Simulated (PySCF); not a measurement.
Geometry (Å), X unknown:
| atom | x | y | z |
| --- | --- | --- | --- |
| X1 | 0.00 | 0.00 | -0.06 |
| C2 | -0.02 | -0.01 | 2.14 |
| N3 | -0.04 | -0.02 | 3.31 |
| C4 | 0.02 | 0.01 | -2.08 |
| O5 | 0.04 | 0.01 | -3.24 |
| C6 | 2.06 | 0.00 | 0.00 |
| O7 | 3.21 | 0.00 | 0.03 |
| C8 | -2.05 | -0.01 | -0.04 |
| O9 | -3.20 | -0.01 | -0.04 |
| C10 | 0.00 | 2.05 | 0.00 |
| O11 | -0.01 | 3.20 | 0.02 |
| C12 | 0.01 | -2.06 | -0.02 |
| O13 | 0.01 | -3.21 | 0.00 |

Total charge -1, multiplicity 1, PBE0-D3(BJ)/def2-SVP geometry.

GIAO shieldings of the other atoms, PBE0, x2c-TZVPall-2c with free s on X and pcSseg-1 elsewhere, two-component X2C with screened spin–orbit coupling, gas phase (PySCF).

| atoms | spin-free (ppm) | with spin–orbit (ppm) |
| --- | --- | --- |
| O5 | -60.1 | -62.8 |
| O7/O9/O11/O13 | -65.9 | -67.6 |
| N3 | -93.0 | -93.4 |
| C2 | 42.0 | 53.6 |
| C4 | -36.3 | -26.2 |
| C6/C8/C10/C12 | -34.7 | -25.7 |

The difference holds spin–orbit coupling.

What is X, and roughly what is its own shielding with spin–orbit coupling?

Answers

X is tungsten (W); σ = 8398 ppm at X1. The compound is [W(CN)(CO)5]- (N#[C][W-](<-[C-]#[O+])(<-[C-]#[O+])(<-[C-]#[O+])(<-[C-]#[O+])<-[C-]#[O+], [C6NO5W]-).

Of two timed runs behind this (inputs of 13 atoms), the shorter took 4.1 min of wall time and the longer 17 min, on one thread of Arm Neoverse V2. The hosts were shared with other jobs.
